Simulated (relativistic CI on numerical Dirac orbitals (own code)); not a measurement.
**Line list: Forbidden lines, Es7+**

Computed by Dirac-Coulomb-Breit CI, KLI orbitals optimised for each configuration, model QED (radiative potential, 1s self-energy scaled to tabulated hydrogen-like ionisation energies), unscaled Slater integrals (own radial code, finite nucleus).

Configurations in the expansion (outside the closed core [Xe] 4f14 5d10 6p6): 5f⁶6s², 5f⁵6s²7s, 5f⁸, 5f⁷6s, 5f⁴6s²7s², 5f⁵6s²8s. Levels of other configurations are missing.

```
λ vac (nm)            Lower            Upper  Type   A (s⁻¹)  E lower (cm⁻¹)  E upper (cm⁻¹)
    225.86   5f⁶6s² ⁷F1 [2]  5f⁶6s² ⁵G2 [23]    M1  2.08e+01          6310.7         50585.1
    280.84   5f⁶6s² ⁷F3 [4]  5f⁶6s² ⁵G3 [27]    M1  1.71e+01         16366.0         51972.9
    288.46   5f⁶6s² ⁷F2 [3]  5f⁶6s² ⁵D3 [18]    M1  1.07e+01         11862.1         46528.9
    292.23   5f⁶6s² ⁷F3 [4]  5f⁶6s² ⁵G2 [23]    M1  9.12e+01         16366.0         50585.1
    299.62   5f⁶6s² ⁷F4 [5]  5f⁶6s² ⁵I4 [28]    M1  4.95e+00         20054.5         53430.4
    302.82   5f⁶6s² ⁷F1 [2]  5f⁶6s² ⁵G2 [11]    M1  9.07e+01          6310.7         39333.5
    307.28   5f⁶6s² ⁷F3 [4]  5f⁶6s² ⁵G4 [21]    M1  6.25e+00         16366.0         48909.1
    313.30   5f⁶6s² ⁷F4 [5]  5f⁶6s² ⁵G3 [27]    M1  1.73e+02         20054.5         51972.9
    342.07   5f⁶6s² ⁷F2 [3]  5f⁶6s² ⁵H3 [13]    M1  6.43e+01         11862.1         41095.6
    359.37   5f⁶6s² ⁷F6 [8]  5f⁶6s² ⁵H7 [26]    M1  1.80e+01         24054.7         51881.1
    364.02   5f⁶6s² ⁷F2 [3]  5f⁶6s² ⁵G2 [11]    M1  4.70e+01         11862.1         39333.5
    373.44   5f⁶6s² ⁷F3 [4]  5f⁶6s² ⁵H4 [16]    M1  4.02e+01         16366.0         43144.3
    375.94   5f⁶6s² ⁷F6 [8]  5f⁶6s² ⁵G5 [24]    M1  4.91e+01         24054.7         50655.0
    377.72   5f⁶6s² ⁷F4 [5]  5f⁶6s² ⁵D3 [18]    M1  2.58e+01         20054.5         46528.9
    384.36   5f⁶6s² ⁷F5 [6]  5f⁶6s² ⁵G4 [21]    M1  1.68e+01         22891.6         48909.1
    404.37   5f⁶6s² ⁷F3 [4]  5f⁶6s² ⁵H3 [13]    M1  5.86e+01         16366.0         41095.6
    417.98   5f⁶6s² ⁷F3 [4]  5f⁶6s² ⁵D2 [12]    M1  1.38e+02         16366.0         40290.5
    433.09   5f⁶6s² ⁷F4 [5]  5f⁶6s² ⁵H4 [16]    M1  7.25e+01         20054.5         43144.3
    450.24   5f⁶6s² ⁷F4 [5]  5f⁶6s² ⁵H5 [15]    M1  2.20e+01         20054.5         42265.0
    461.59   5f⁶6s² ⁷F5 [6]  5f⁶6s² ⁵L6 [17]    M1  1.13e+01         22891.6         44556.0
    487.77   5f⁶6s² ⁷F6 [8]  5f⁶6s² ⁵L6 [17]    M1  3.02e+01         24054.7         44556.0
    489.47   5f⁶6s² ⁷F2 [3]   5f⁶6s² ⁵D1 [9]    M1  1.92e+02         11862.1         32292.2
    516.17   5f⁶6s² ⁷F5 [6]  5f⁶6s² ⁵H5 [15]    M1  6.56e+01         22891.6         42265.0
    535.61   5f⁶6s² ⁵D1 [9]  5f⁶6s² ⁵D0 [25]    M1  2.90e+02         32292.2         50962.5
    549.14   5f⁶6s² ⁷F6 [8]  5f⁶6s² ⁵H5 [15]    M1  1.47e+01         24054.7         42265.0
    562.72   5f⁶6s² ⁷F6 [8]  5f⁶6s² ⁵L7 [14]    M1  1.23e+01         24054.7         41825.6
    584.75   5f⁶6s² ⁷F1 [2]   5f⁶6s² ⁷F0 [7]    M1  2.61e+02          6310.7         23412.2
    791.18  5f⁶6s² ⁵G2 [11]  5f⁶6s² ⁵G3 [27]    M1  9.84e+00         39333.5         51972.9
    810.71  5f⁶6s² ⁵H3 [13]  5f⁶6s² ⁵I4 [28]    M1  2.47e+01         41095.6         53430.4
    888.76  5f⁶6s² ⁵G2 [11]  5f⁶6s² ⁵G2 [23]    M1  2.71e+01         39333.5         50585.1
    921.77  5f⁶6s² ⁵L6 [10]  5f⁶6s² ⁵L6 [17]    M1  5.82e+01         33707.4         44556.0
    924.58   5f⁶6s² ⁷F5 [6]  5f⁶6s² ⁵L6 [10]    M1  3.70e+00         22891.6         33707.4
    994.48  5f⁶6s² ⁵L7 [14]  5f⁶6s² ⁵H7 [26]    M1  1.56e+01         41825.6         51881.1
    1036.0   5f⁶6s² ⁷F6 [8]  5f⁶6s² ⁵L6 [10]    M1  2.26e+01         24054.7         33707.4
    1126.1   5f⁶6s² ⁷F0 [7]   5f⁶6s² ⁵D1 [9]    M1  3.14e+01         23412.2         32292.2
    1168.5  5f⁶6s² ⁵L6 [10]  5f⁶6s² ⁵H5 [15]    M1  6.46e+00         33707.4         42265.0
    1231.8  5f⁶6s² ⁵L6 [10]  5f⁶6s² ⁵L7 [14]    M1  1.86e+01         33707.4         41825.6
    1250.3   5f⁶6s² ⁵D1 [9]  5f⁶6s² ⁵D2 [12]    M1  2.52e+01         32292.2         40290.5
    1365.2  5f⁶6s² ⁵L6 [17]  5f⁶6s² ⁵H7 [26]    M1  9.81e+00         44556.0         51881.1
    1584.6   5f⁶6s² ⁵D0 [1]   5f⁶6s² ⁷F1 [2]    M1  1.67e+01             0.0          6310.7
    1603.0  5f⁶6s² ⁵D2 [12]  5f⁶6s² ⁵D3 [18]    M1  9.10e+00         40290.5         46528.9
    1801.3   5f⁶6s² ⁷F1 [2]   5f⁶6s² ⁷F2 [3]    M1  1.54e+01          6310.7         11862.1
    2023.7  5f⁶6s² ⁵L7 [14]  5f⁶6s² ⁵L8 [19]    M1  5.69e+00         41825.6         46767.1
    2220.3   5f⁶6s² ⁷F2 [3]   5f⁶6s² ⁷F3 [4]    M1  8.59e+00         11862.1         16366.0
    2711.2   5f⁶6s² ⁷F3 [4]   5f⁶6s² ⁷F4 [5]    M1  4.22e+00         16366.0         20054.5
```

Terms are leading LS components. Brackets give the number of a level in order of energy, since labels repeat. The list gives strong lines, with weight on those to low levels, among the lowest 200 of 2143 levels, so that lines to higher ones, which can be the strongest, are missing. Levels whose partners in the same complex of configurations lie outside the list can be far off, and so can their lines. Rates are taken at the computed energies, electric ones in the length gauge.

At this charge configurations can still be misplaced by up to about 7 % of their energy. Terms inside the open d or f shell come out 10 to 20 % too wide with unscaled integrals. Levels and lines within the n = 5 or 6 shells can be off by up to 10 % or somewhat more, and those that change n by about 2 %, since core polarisation is missing.

LS names give the leading component of a level, which can be under half, so a name can repeat, a term be missing and a line seem to break the LS rules.

The calculation behind this took 1.7 s on one thread (processor not recorded).
